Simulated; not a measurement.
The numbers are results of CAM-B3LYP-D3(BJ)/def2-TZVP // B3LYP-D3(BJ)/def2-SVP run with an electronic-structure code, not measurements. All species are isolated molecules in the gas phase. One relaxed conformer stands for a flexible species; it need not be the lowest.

Reference species (SMILES): `[CH3][Ge]([OH])([OH])[OH]` (neutral, multiplicity 1).

```yaml
HOMO: -9.97 eV
HOMO–LUMO gap: 10.97 eV
LUMO: 1.00 eV
```

After one change: the HOMO decreases by 0.58 eV; the HOMO–LUMO gap goes up by 0.08 eV; the LUMO falls to 0.49 eV.

Which change was made? The new species is one of these.
(A) `C=C[CH2][Ge]([OH])([OH])[OH]`
(B) `[OH][Ge]([OH])([OH])[CH2]C(F)(F)F`
(C) `[OH][Ge]([OH])([OH])[C](F)(F)F`
(D) `C[C](C)(C)[Ge]([OH])([OH])[OH]`

C, `[OH][Ge]([OH])([OH])[C](F)(F)F`
